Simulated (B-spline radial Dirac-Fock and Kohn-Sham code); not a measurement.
**Electron momentum distribution of Np⁷⁺: Compton profiles**

System: Np⁷⁺ in the configuration [Xe] 4f14 5d10 5f1 6s2 6p5.

Input file task.json (cfg lists n, l and occupation; rrms is the nuclear radius in fm):

```json
{"items": [{
  "Z": 93,
  "q": 7,
  "cfg": [[1, 0, 2], [2, 0, 2], [2, 1, 6], [3, 0, 2], [3, 1, 6], [3, 2, 10], [4, 0, 2], [4, 1, 6], [4, 2, 10], [4, 3, 14], [5, 0, 2], [5, 1, 6], [5, 2, 10], [5, 3, 1], [6, 0, 2], [6, 1, 5]],
  "A": 237,
  "rrms": 5.7436,
  "do": ["scatter"],
  "s": [0.0, 0.05, 0.1, 0.15, 0.2, 0.25, 0.3, 0.35, 0.4, 0.45, 0.5, 0.6, 0.7, 0.8, 0.9, 1.0, 1.1, 1.2, 1.4, 1.6, 1.8, 2.0, 2.5, 3.0, 3.5, 4.0, 5.0, 6.0],
  "pz": [0, 0.1, 0.15, 0.21, 0.31, 0.45, 0.66, 0.96, 1.4, 2.1, 3.0, 4.4, 6.4, 9.3, 14.0, 20.0, 29.0, 42.0, 61.0, 90.0, 130.0],
  "hv_scatter": [2000, 10000, 17479.3, 20000, 50000, 100000, 200000, 1000000]
}]}
```

Run with: `python xray_run.py task.json out`

Calculated with a B-spline atomic structure program, using the impulse approximation on Dirac-Fock orbitals of the configuration average with a finite nucleus. pz is in atomic units of momentum; subshell profiles are per electron, for a selection of subshells; open shells are spread over both j values by their weights.

```
  pz   J total   J 3p3/2   J 5p3/2   J 5d3/2   J 6p3/2
0.66     7.693    0.0374     0.166     0.138     0.319
0.96     7.031    0.0374     0.162     0.137     0.246
 1.4     6.026    0.0374     0.149     0.135     0.118
 2.1     4.960    0.0373     0.110     0.120    0.0307
   3     3.920    0.0371    0.0534    0.0798    0.0252
 4.4     2.699    0.0363    0.0150    0.0248   0.00685
 6.4     1.969    0.0334    0.0119   0.00604   0.00274
 9.3     1.240    0.0258   0.00364   0.00473   0.00102
  14    0.6181    0.0117   0.00129  0.000837  0.000281
  20    0.3135   0.00304  0.000551  0.000401  0.000127
  29    0.1376   0.00161  9.34e-05  0.000232  2.05e-05
  42   0.05369   0.00115  7.42e-05  4.76e-05  1.62e-05
  61   0.01924  0.000339  2.35e-05  4.90e-06  5.16e-06
  90  0.006496  4.96e-05  3.40e-06    < 1e-6    < 1e-6
 130  0.002178  5.78e-06    < 1e-6    < 1e-6    < 1e-6
```

Problem. What is the peak value J(0), and which subshell contributes most to it?

Solution. J(0) = 8.322. The 6p3/2 subshell gives the largest part, 14 %.

Mean momentum ⟨p⟩ by subshell (a.u.): 1s1/2 114, 2s1/2 40.4, 2p1/2 52.3, 2p3/2 41.9, 3s1/2 20.0, 3p1/2 23.8, 3p3/2 20.6, 3d3/2 24.8, 3d5/2 23.8, 4s1/2 10.7, 4p1/2 12.0, 4p3/2 10.7, 4d3/2 12.1, 4d5/2 11.7, 4f5/2 12.8, 4f7/2 12.6, 5s1/2 5.37, 5p1/2 5.77, 5p3/2 5.18, 5d3/2 5.31, 5d5/2 5.14, 5f5/2 4.42, 5f7/2 4.36, 6s1/2 2.56, 6p1/2 2.68, 6p3/2 2.43.
